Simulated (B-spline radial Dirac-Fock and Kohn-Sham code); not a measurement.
## Binding energies of Rf⁵⁹⁺

System: the Rf⁵⁹⁺ ion, configuration 1s2 2s2 2p6 3s2 3p6 3d10 4s2 4p6 4d9 (predicted ground configuration); nuclear rms radius 5.9532 fm (A = 267).

The run's input, task.json:

```json
{"items": [{
  "Z": 104,
  "q": 59,
  "cfg": [[1, 0, 2], [2, 0, 2], [2, 1, 6], [3, 0, 2], [3, 1, 6], [3, 2, 10], [4, 0, 2], [4, 1, 6], [4, 2, 9]],
  "A": 267,
  "rrms": 5.9532,
  "do": ["binding"]
}]}
```

Run with: `python xray_run.py task.json out`

The computed values come from a radial B-spline solver: multi-electron Dirac-Fock with separately optimised hole states, Breit and Lamb-shift corrections added in first order. No correlation. Energies are counted from the vacuum level. Subshells whose hole state is unreliable or did not converge are left out.

All terms are in eV, carry their sign (relaxation lowers the binding energy) and add up to the binding energy; ⟨r⟩ is the mean radius of the orbital in the initial state.

```
subshell  −ε (Koopmans)  relaxation    Breit      QED  binding energy  ⟨r⟩ (bohr)
       K       161314.5      -81.50  -746.52  -399.90        160086.6       0.011
      L1        34464.4      -34.65  -101.55   -72.14         34256.1       0.046
      L2        33472.8      -41.43  -167.33   -10.82         33253.2       0.037
      L3        26273.4      -32.53   -80.41   -10.49         26150.0       0.049
      M1        11448.2      -10.42   -22.73   -17.08         11398.0       0.120
      M2        10997.8      -11.86   -36.78    -3.12               ?       0.112
      M3         9237.7       -8.95   -17.21    -3.13          9208.4       0.133
      M4         8560.4      -11.53   -15.67     0.97          8534.2       0.114
      N1         5153.3       -1.86    -7.29    -5.45          5138.7       0.247
      N2         4942.3       -2.07   -11.48    -0.95          4927.8       0.242
      N3         4371.1       -1.52    -5.19    -1.03          4363.3       0.273
    N4,5         3989.6       -1.67    -3.69     0.13          3984.4       0.269
```

Question: Which binding energy belongs in the row of M2?

Answer: 10946.1 eV, the sum of the terms in that row (to rounding).

For the deepest level, K (1s), the Breit terms make up -0.466 % of the binding energy, QED -0.250 % and orbital relaxation -0.051 %.

Spin-orbit splittings: 2p 7103.2 eV, 3p 1737.7 eV, 4p 564.4 eV.

Going to the tabulated ground configuration of the next ion removes an electron from N4,5 (4d), computed at 3984.4 eV. NIST lists 3938 ± 7 eV as the ionisation energy of this species (theoretical), -46.40 eV from the computed value. Where a p, d or f shell is open in either ion the computed value averages over both j values and all terms, while the table refers to the lowest levels; that difference holds spin-orbit splitting (largest in heavy or highly charged ions), term energies where several electrons share open shells, and correlation, and it can reach 10 % or more.
